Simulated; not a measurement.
**One reagent, a row of partners**

Four-centre ligand exchange: AsH₃ meets different compounds of Si. Each row is one chosen step, not always the lowest open to these reactants.

Gas-phase electronic energies, without zero-point energy, by CCSD(T) at an estimated basis limit (MP2 extrapolated from triple and quadruple zeta, plus CCSD(T) − MP2 in triple zeta); the program, def2-TZVPP and QZVPP, frozen cores, on PBE0-D4/def2-TZVP structures. Extrapolation: Hartree–Fock as exp(−7.88 √X), correlation as X^−2.97. All energies, in eV, count from the separated reactants, without counterpoise correction; the start and end structures are the complexes reached by relaxing down from the saddle, and deeper ones may exist. Brackets give SMILES, or, where every atom is bracketed, only which atoms are joined. Steps whose reference was doubtful or whose search ended elsewhere are left out.

| reactants | products | broken | formed | start structure | saddle | end structure |
| --- | --- | --- | --- | --- | --- | --- |
| C₂H₈Si (C[SiH2]C) + AsH₃ | CH₇AsSi ([CH3][SiH2][AsH2]) + CH₄ | As–H, C–Si | As–Si, C–H | -0.091 | 2.770 | -0.454 |
| Si₂NH₇ ([NH2][SiH2][SiH3]) + AsH₃ | Si₂AsH₇ ([SiH3][SiH2][AsH2]) + NH₃ | As–H, N–Si | As–Si, H–N | -0.084 | 1.195 | -0.146 |
| CH₇NSi ([CH3][NH][SiH3]) + AsH₃ | SiAsH₅ ([SiH3][AsH2]) + CH₅N ([CH3][NH2]) | As–H, N–Si | As–Si, H–N | -0.083 | 1.178 | -0.039 |
| SiN₂H₆ ([NH2][SiH2][NH2]) + AsH₃ | SiAsNH₆ ([NH2][SiH2][AsH2]) + NH₃ | As–H, N–Si | As–Si, H–N | -0.127 | 1.265 | 0.244 |
| SiH₄O ([OH][SiH3]) + AsH₃ | SiAsH₅ ([SiH3][AsH2]) + H₂O | As–H, O–Si | As–Si, H–O | -0.057 | ? | 0.448 |
| SiH₄O₂ ([OH][SiH2][OH]) + AsH₃ | SiAsH₅O ([OH][SiH2][AsH2]) + H₂O | As–H, O–Si | As–Si, H–O | -0.152 | 2.017 | 0.744 |

Q: What is the height of the saddle for SiH₄O ([OH][SiH3]) + AsH₃? (Judge from chemistry; the value comes from the calculation.)

A: Computed: 1.976 eV relative to the separated reactants, between the members at 1.265 and 2.017; above its start structure the barrier is 1.976 − (-0.057) ≈ 2.033 eV.

The T1 diagnostic stays at or below 0.014. The filled d shells of As are correlated in sets not built for that, so values that involve them are less sure.

For scale, one of the runs: CCSD(T)/def2-TZVPP, 306 basis functions, launched by `dft run in.yaml --threads 8 --pin off --events-out ev --progress --plain --max-ram 19148MiB`. Hardware: 8 CPU threads of an Arm Neoverse V2, shared host. Wall time 4.9 min; peak host memory 10 GiB.
